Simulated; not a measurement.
`[OH][Al]([F])[ZnH]` → `[OH][AlH][Zn][F]`  (isomerisation)

Program: an electronic-structure code. Geometries: PBE0-D4/def2-TZVP. ΔE: electronic, gas phase. CBS: MP2 limit from def2 TZ/QZ plus the TZ coupled-cluster correction, frozen cores. DFT in def2-TZVPP. Scalar relativity is left out up to krypton. One conformer a species, not always the lowest.

```json
{"level": "LDA (SPW92)", "ΔE (kJ/mol)": "95.8", "difference from CCSD(T)/CBS": "2.4"}
{"level": "B97M-V", "ΔE (kJ/mol)": "93.9", "difference from CCSD(T)/CBS": "0.5"}
{"level": "r2SCANh-D4", "ΔE (kJ/mol)": "96.5", "difference from CCSD(T)/CBS": "3.1"}
{"level": "r2SCAN0-D4", "ΔE (kJ/mol)": "99.1", "difference from CCSD(T)/CBS": "5.7"}
{"level": "PBE", "ΔE (kJ/mol)": "89.9", "difference from CCSD(T)/CBS": "-3.5"}
{"level": "r2SCAN", "ΔE (kJ/mol)": "94.2", "difference from CCSD(T)/CBS": "0.8"}
{"level": "r2SCANh", "ΔE (kJ/mol)": "96.3", "difference from CCSD(T)/CBS": "2.9"}
{"level": "BHLYP", "ΔE (kJ/mol)": "99.8", "difference from CCSD(T)/CBS": "6.4"}
{"level": "CCSD/def2-TZVPP", "ΔE (kJ/mol)": "102.2", "difference from CCSD(T)/CBS": "8.8"}
{"level": "HF/def2-QZVPP", "ΔE (kJ/mol)": "96.3", "difference from CCSD(T)/CBS": "2.9"}
{"level": "CCSD(T)/CBS", "ΔE (kJ/mol)": "93.4", "difference from CCSD(T)/CBS": "0"}
```

Largest T1 diagnostic among the species: 0.016.

Leaving LDA and LC-ωPBE aside and taking each functional with its dispersion term where it has one, the values, not all of them listed here, spread over 11.0 kJ/mol, from revPBE-D4 to BHLYP-D4. LDA lies +5.8 kJ/mol from PBE without D4. At CCSD(T), def2-SVP lies +3.0 kJ/mol from the extrapolated value and def2-TZVPP +8.4 kJ/mol. From BLYP to BHLYP (50 % exact exchange), in def2-TZVPP and without D4, ΔE moves by +10.5 kJ/mol.

Wall times of runs on species here (6 atoms): revPBE-D4/def2-TZVPP single point (2 runs), 2.4 to 2.5 s each; PBE-D4/def2-TZVPP single point (2 runs), 3 to 3.1 s each; BHLYP-D4/def2-TZVPP single point (2 runs), 3.8 to 4.1 s each; r2SCANh-D4/def2-TZVPP single point (2 runs), 6.5 to 7 s each; B97M-V/def2-TZVPP single point (2 runs), 9.5 to 11 s each; PBE0-D4/def2-TZVP vibrational analysis (2 runs), 97 s to 1.8 min each. They ran on 2 threads of Arm Neoverse V1. The hosts were shared, and the program was a development build.
